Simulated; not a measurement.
Reactions of `C[Si]C(C)C`.

Computed with an electronic-structure code on PBE0-D4/def2-TZVP structures; ΔE is electronic, products minus reactants. CCSD(T)/CBS adds triple-zeta CCSD(T) − MP2 to the extrapolated MP2 energy (def2 sets, frozen cores). This one scheme is used for every species, atoms too. For atomizations the MP2-based limit and the directly extrapolated one differ by several kJ/mol either way, and by 10 to 25 for some Ge, Se and Sn compounds, so smaller differences from it don't rank the levels. DFT in def2-TZVPP. No spin–orbit coupling; open shells (•) take unrestricted orbitals. Spin–orbit coupling would lower the free atoms: a little for C, Si. Each species was taken in one conformer, which may not be the lowest.

```
                                                           reaction  PBE-D4 (kcal/mol)
`C[Si]C(C)C` + `CCC(C)(C)C(C)=O` → `CC[Si]C` + `CC(=O)C(C)(C)C(C)C`                0.2
                                  `C[Si]C(C)C` → 4 C• + 10 H• + Si•             1368.6
                               `C[Si]C(C)C` + H₂ → `C[SiH]` + `CCC`               -5.8
            `C[Si]C(C)C` + `BN[SiH2]F` → `BN(C)[SiH2]F` + `CC[Si]C`                6.7
                        `C[Si]C(C)C` + CH₃OH → `C[SiH]` + `COC(C)C`               11.2
        `C[Si]C(C)C` + `NCO[SiH2]Cl` → `CC(C)[Si]N` + `CCO[SiH2]Cl`              -30.5
                `C[Si]C(C)C` + `CN(C)BS` → `C[Si]N(C)C` + `CC(C)BS`               -4.1
                              `C[Si]C(C)C` + H₂S → `C[Si]S` + `CCC`              -34.6
                      `C[Si]C(C)C` + `CCC` → `CC(C)[Si]C(C)C` + CH₄                1.6
                    `C[Si]C(C)C` → `[CH2]` (triplet) + `CC(C)[SiH]`              113.4
```

Give the CCSD(T)/CBS values in the same order. (An estimate is asked.)

The program gave: -0.5, 1348.6, -7.1, 7.5, 10.8, -32.4, -4.4, -33.0, 1.6, 114.6 kcal/mol.

Largest T1 diagnostic: 0.014, for `C[Si]S`.

Wall-clock times of runs on species here (2 to 25 atoms): PBE-D4/def2-TZVPP single point (23 runs), 0.1 to 5.5 s each on 2 to 4 threads, plus one NVIDIA H100 GPU for 3 of the runs; PBE0-D4/def2-TZVP vibrational analysis (19 runs), 0.15 s to 5.1 min each on 2 to 4 threads. They ran on various AMD EPYC, Arm Neoverse and Intel Xeon processors (where recorded). Some hosts and some GPUs were shared with other jobs. The program was a development build.
